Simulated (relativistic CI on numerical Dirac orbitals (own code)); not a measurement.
Radial Dirac CI calculation of Cf XLIX.

Command:

```sh
python run_levels.py task.json out
```

Input:

```
atom Cf  Z=98  charge=48  electrons=50
nucleus A=251  rms_radius_fm=5.8435
hamiltonian dirac-coulomb  breit=on  qed=off  c_scale=1
orbitals kli  potential=per-configuration
slater_scale 1
correlation none
mixing on
grid step=0.0125 r_max=4.1
scf mixing=0.1 start=green max_iterations=150 tolerance=2e-08 node_fill=0.05
configurations
  [Kr] 4d10 4f4
  [Kr] 4d10 4f3 5s
  [Kr] 4d10 4f2 5s2
  [Kr] 4d10 4f2 5s 5p
  [Kr] 4d10 4f2 5p2
end
```

Output:

```
SCF 1: [Kr] 4d10 4f4
 iter      energy (Ha)   residual   last orbital (Ha)
    1    -31123.503388   8.90e+00   -165.46285
    2    -31215.269740   7.94e+00   -155.71182
    3    -31556.860942   5.18e-01    -92.36159
    4    -31559.100433   3.34e-01    -95.79185
    5    -31559.256963   1.83e-02    -92.42339
    6    -31559.257956   1.35e-02    -92.45594
    7    -31559.258311   3.48e-04    -92.35641
    8    -31559.258312   3.17e-04    -92.35700
    9    -31559.258330   1.17e-05    -92.35949
   10    -31559.258330   9.44e-06    -92.35948
   11    -31559.258330   4.49e-09    -92.35940
SCF 2: [Kr] 4d10 4f3 5s
 iter      energy (Ha)   residual   last orbital (Ha)
    1    -31121.427670   8.86e+00   -111.71450
    2    -31209.906178   7.91e+00   -107.06076
    3    -31540.052912   4.96e-01    -76.35173
    4    -31541.875425   3.36e-01    -77.91614
    5    -31542.098324   1.43e-02    -75.47542
    6    -31542.098896   1.14e-02    -75.50931
    7    -31542.099292   3.24e-04    -75.47464
    8    -31542.099293   3.05e-04    -75.47476
    9    -31542.099308   1.09e-05    -75.47556
   10    -31542.099308   9.53e-06    -75.47556
   11    -31542.099308   4.98e-09    -75.47553
SCF 3: [Kr] 4d10 4f2 5s2
 iter      energy (Ha)   residual   last orbital (Ha)
    1    -31118.236303   8.75e+00   -111.71450
    2    -31203.527913   7.81e+00   -107.10790
    3    -31522.614729   4.61e-01    -76.61686
    4    -31524.056120   3.27e-01    -78.14452
    5    -31524.314504   9.55e-03    -75.77257
    6    -31524.314773   9.26e-03    -75.80644
    7    -31524.315248   2.84e-04    -75.77782
    8    -31524.315249   2.58e-04    -75.77796
    9    -31524.315255   7.63e-06    -75.77868
   10    -31524.315255   6.70e-06    -75.77868
   11    -31524.315255   3.64e-09    -75.77866
SCF 4: [Kr] 4d10 4f2 5s 5p
 iter      energy (Ha)   residual   last orbital (Ha)
    1    -31111.334247   8.74e+00   -100.06146
    2    -31196.713566   7.80e+00    -95.79524
    3    -31516.007098   4.56e-01    -68.05870
    4    -31517.425661   3.20e-01    -69.39576
    5    -31517.673804   9.15e-03    -67.27910
    6    -31517.674036   9.13e-03    -67.31040
    7    -31517.674594   2.59e-04    -67.28493
    8    -31517.674595   2.32e-04    -67.28505
    9    -31517.674598   8.31e-06    -67.28558
   10    -31517.674598   7.38e-06    -67.28558
   11    -31517.674598   3.97e-09    -67.28556
SCF 5: [Kr] 4d10 4f2 5p2
 iter      energy (Ha)   residual   last orbital (Ha)
    1    -31104.027879   8.75e+00   -100.06146
    2    -31189.507296   7.80e+00    -95.78330
    3    -31509.075509   4.55e-01    -67.99212
    4    -31510.447359   3.20e-01    -69.33435
    5    -31510.711485   8.32e-03    -67.20202
    6    -31510.711673   8.66e-03    -67.23401
    7    -31510.712345   2.72e-04    -67.20956
    8    -31510.712345   2.44e-04    -67.20970
    9    -31510.712343   7.51e-06    -67.21027
   10    -31510.712343   6.73e-06    -67.21027
   11    -31510.712343   3.72e-09    -67.21025
orbital energies (Ha): 3d5/2 -234.5991  4s -138.7631  4p1/2 -132.2738  4p3/2 -118.3415  4d3/2 -108.2634  4d5/2 -105.5919  4f5/2 -93.1784  4f7/2 -92.3594
configuration averages (Ha): Dirac-Coulomb, Breit, QED
  4f4                         -31559.258330   46.647088    0.000000
  4f3 5s                      -31542.099308   46.700497    0.000000
  4f2 5s2                     -31524.315255   46.756223    0.000000
  4f2 5s 5p                   -31517.674598   46.762901    0.000000
  4f2 5p2                     -31510.712343   46.769705    0.000000
levels: no., configuration, term, J, E (cm-1), weight
   1 4f4                    5I   4                0.0  0.43
   2 4f4                    3F   2            54248.1  0.37
   3 4f4                    5I   5           131403.9  0.71
   4 4f4                    5I   4           164013.4  0.33
   5 4f4                    3P   0           164089.2  0.58
   6 4f4                    3K   6           175040.0  0.41
   7 4f4                    5F   1           175336.6  0.61
   8 4f4                    3L   7           184699.2  0.36
   9 4f4                    3G   3           189550.7  0.44
  10 4f4                    3M   8           190423.0  0.32
  11 4f4                    5G   2           193979.2  0.41
  12 4f4                    5G   3           200735.4  0.40
  13 4f4                    3P   2           211362.2  0.31
  14 4f4                    3G   5           230423.7  0.25
lowest total energy -31514.738777 Ha
end: converged
```

Against the reference input this run has: SCF mixing 0.1, QED terms off. The reference run ends at -31480.936256 Ha with Breit and QED terms.
